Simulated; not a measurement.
Coulomb parameter of the 5f shell of the neptunium ion Np2+ in the model configuration [Rn] 5f4 7s1, as a second difference U = [E(n + 0.5) + E(n - 0.5) - 2 E(n)] / (0.5)^2 with all orbitals relaxed. "Bare": the charge of the atom changes with n. "Screened": the 7s shell takes up the change at fixed total charge, which measures U(5f,5f) + U(7s,7s) - 2 U(5f,7s). Calculated with a radial shooting solver on a logarithmic mesh with Libxc functionals: Dirac Kohn-Sham, PBE, spin-unpolarised, spherical densities, point nucleus; open shells are shared between the two j in proportion to 2j + 1.

\begin{tabular}{lrr}
case & configuration & E - E(n) (eV) \\ \hline
start & [Rn] 5f4 7s1 & 0.000 \\
bare +0.5 & [Rn] 5f4.5 7s1 & -7.888 \\
bare -0.5 & [Rn] 5f3.5 7s1 & 11.053 \\
screened +0.5 & [Rn] 5f4.5 7s0.5 & -1.047 \\
screened -0.5 & [Rn] 5f3.5 7s1.5 & 1.907 \\
\end{tabular}

U(bare) = 12.658 eV, U(screened by 7s) = 3.442 eV.

Time and hardware: 5 timed runs behind this took 0.28 to 0.3 s of wall time each (median 0.3 s), on one thread (processor not recorded).
